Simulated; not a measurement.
All-electron atom: Cf2+ in [Rn] 5f8.25 7p1.75 (fractional occupations, a model configuration). Method: scalar-relativistic Kohn-Sham, SCAN, spin-unpolarised, spherical densities, finite nucleus; meta-GGA in the generalised Kohn-Sham scheme; Fermi nuclear charge, rms radius 5.84 fm (estimated from 0.836 A^(1/3) + 0.57 fm); computed with a radial shooting solver on a logarithmic mesh with Libxc functionals.

X-ray form factor f0, the Fourier transform of the density (f0(0) = 96):

sin(theta)/lambda (1/angstrom)  f0 (electrons)
0.05                                    94.668
0.1                                     91.394
0.15                                    87.327
0.2                                     82.971
0.25                                    78.459
0.3                                     73.965
0.4                                     65.770
0.5                                     59.037
0.6                                     53.519
0.8                                     44.841
1                                       38.276
1.25                                    31.999
1.5                                     26.984
2                                       19.539

Time and hardware: the calculation behind this needed 0.12 s of wall time on one thread (processor not recorded).
